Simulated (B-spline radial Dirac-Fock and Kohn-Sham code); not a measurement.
## Form factor and incoherent scattering function of Dy³⁴⁺

System: Dy³⁴⁺, [Ar] 3d10 4s2 4p2.

Calculated with a radial atomic solver, using Dirac-Fock densities. f₀ is the Fourier transform of the spherical electron density, S the Waller-Hartree incoherent function, and s = sin θ/λ.

```csv
s (Å⁻¹),f₀,S
0,32.000,0.000
0.06,31.945,0.059
0.07,31.925,0.081
0.09,31.877,0.133
0.11,31.816,0.198
0.13,31.744,0.276
0.16,31.614,0.414
0.2,31.401,0.639
0.24,31.145,0.905
0.3,30.684,1.374
0.37,30.042,2.008
0.45,29.189,2.813
0.56,27.856,3.998
0.69,26.126,5.420
0.85,23.913,7.101
1.05,21.220,9.030
1.29,18.297,11.124
1.58,15.290,13.400
1.95,12.174,15.930
2.4,9.292,18.518
2.96,6.957,21.131
3.64,5.482,23.547
4.49,4.535,25.696
```

f₀ starts at the number of electrons, 32, and has fallen to half at s ≈ 1.51 Å⁻¹. The sum of ⟨r²⟩ over the electrons is 2.071 bohr².
